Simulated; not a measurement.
Reactions of CH$_{8}$N$_{2}$Si (`C[SiH](N)N`).

Calculated with an electronic-structure code (gas phase, PBE0-D4/def2-TZVP geometries, no zero-point term in ΔE). CCSD(T)/CBS is the MP2 limit (def2-TZVPP, def2-QZVPP) plus CCSD(T) − MP2 in def2-TZVPP, frozen cores. This one scheme is used for every species. No spin–orbit coupling; open shells (•) take unrestricted orbitals. For Br outer-core shells are correlated without core-valence functions, which leaves a few kJ/mol of doubt a bond. Scalar relativity is left out up to krypton. Each species was taken in one conformer, which may not be the lowest.

```csv
reaction,HF/CBS(def2) (kJ/mol)
`C[SiH](N)N` → CH₃NH₂ + `N[SiH]`,295
`C[SiH](N)N` + HBr → `C[SiH](N)Br` + NH₃,-50
`C[SiH](N)N` → `[CH3]`• + `N[SiH]N`•,291
`C[SiH](N)N` → CH₄ + `N[Si]N`,111
`C[SiH](N)N` + `N=C=C=O` → `CN=C=C=O` + `N[SiH2]N`,48
`C[SiH](N)N` → NH₃ + `C[Si]N`,225
`C[SiH](N)N` → `NN` + `C[SiH]`,517
`C[SiH](N)N` + H₂ → `N[SiH2]N` + CH₄,-45
`C[SiH](N)N` + `O[SiH3]` → `N[SiH](N)O[SiH3]` + CH₄,-158
`C[SiH](N)N` + H₂O → `N[SiH](N)O` + CH₄,-136
```

Q: Give the CCSD(T)/CBS values in the same order. (Best estimate.)

A: The calculation gave: 308, -54, 406, 119, 60, 222, 529, -21, -142, -119 kJ/mol.

Largest T1 diagnostic: 0.019, for `N=C=C=O`.

Wall times of runs on species here: PBE0-D4/def2-TZVP vibrational analysis (20 runs), 0.15 s to 2.7 min each. They ran on 2 to 4 threads of various AMD EPYC and Arm Neoverse processors (where recorded). Some shared hosts; development build.
